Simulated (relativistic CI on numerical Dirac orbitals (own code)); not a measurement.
Energy levels of Mt CVI

These numbers are calculated, not measured: Dirac-Coulomb-Breit CI, orbitals from a KLI potential per configuration, a model potential for QED, unscaled Slater integrals (own radial code, finite nucleus).

CI space (outside the closed core 1s2): 2s2, 2s.2p, 2p2, 2p.3s, 2p.3p, 2s.3s, 2s.3p, 2s.3d, 2s.4s, 2s.4p, 2s.4d, 2s.4f, 2s.5s, 2s.5p, 3s2, 2s.5d, 2s.5f, 2s.5g, 3s.3p, 3p2. Levels of other configurations are missing.

| No. | Configuration | Term | J | E (10³ cm⁻¹) | % | Next component (%) | Landé g |
| --- | --- | --- | --- | --- | --- | --- | --- |
| 1 | 2s2 | 1S | 0 | 0 | 98 | 1 2p2 3P |  |
| 2 | 2s.2p | 3P° | 0 | 2510 | 100 |  |  |
| 3 | 2s.2p | 3P° | 1 | 2829 | 68 | 32 1P° | 1.206 |
| 4 | 2p2 | 3P | 0 | 7093 | 66 | 32 1S |  |
| 5 | 2s.2p | 3P° | 2 | 82494 | 100 |  | 1.405 |
| 6 | 2s.2p | 1P° | 1 | 83799 | 68 | 32 3P° | 1.091 |
| 7 | 2p2 | 3P | 1 | 86283 | 100 |  | 1.429 |
| 8 | 2p2 | 1D | 2 | 86362 | 66 | 34 3P | 1.072 |
| 9 | 2p2 | 3P | 2 | 166691 | 66 | 34 1D | 1.248 |
| 10 | 2p2 | 1S | 0 | 167658 | 67 | 33 3P |  |
| 11 | 2s.3s | 3S | 1 | 235919 | 100 |  | 1.908 |
| 12 | 2s.3s | 1S | 0 | 236543 | 99 | 1 2p.3p 3P |  |
| 13 | 2s.3p | 3P° | 1 | 236992 | 66 | 33 1P° | 1.240 |
| 14 | 2s.3p | 3P° | 0 | 237071 | 100 |  |  |
| 15 | 2p.3s | 3P° | 0 | 238916 | 100 |  |  |
| 16 | 2p.3s | 3P° | 1 | 238940 | 66 | 33 1P° | 1.241 |
| 17 | 2p.3p | 3D | 1 | 239394 | 74 | 22 1P | 0.572 |
| 18 | 2p.3p | 3P | 0 | 240443 | 66 | 33 1S |  |
| 19 | 2s.3p | 3P° | 2 | 260819 | 100 |  | 1.440 |
| 20 | 2s.3p | 1P° | 1 | 260934 | 67 | 33 3P° | 1.152 |
| 21 | 2s.3d | 3D | 1 | 261205 | 100 |  | 0.487 |
| 22 | 2s.3d | 3D | 2 | 261214 | 62 | 38 1D | 1.043 |
| 23 | 2p.3p | 3D | 2 | 263587 | 50 | 33 1D | 1.105 |
| 24 | 2p.3p | 3P | 1 | 263615 | 50 | 30 3S | 1.485 |
| 25 | 2s.3d | 3D | 3 | 266270 | 100 |  | 1.283 |
| 26 | 2s.3d | 1D | 2 | 266474 | 62 | 38 3D | 1.045 |
| 27 | 2s.4s | 3S | 1 | 314386 | 100 |  | 1.921 |
| 28 | 2s.4s | 1S | 0 | 314607 | 100 |  |  |
| 29 | 2s.4p | 3P° | 1 | 314794 | 67 | 33 1P° | 1.253 |
| 30 | 2s.4p | 3P° | 0 | 314818 | 100 |  |  |

Energies count from the lowest computed level; ° marks odd parity.

The mean weight of the leading LS term, summed over parents, in these 30 levels is 81 %, and that of the leading jj configuration (from the same eigenvectors) 100 %, so jj coupling describes them better and the LS labels are nominal.

At this charge energies of transitions that change n are usually good to better than 1 %, and those within a shell (Δn = 0) to a few per cent.

LS names give the leading component of a level, which can be under half, so a name can repeat, a term be missing and a line seem to break the LS rules.

Run time: the calculation behind this took 0.97 s of wall time on one thread (processor not recorded).
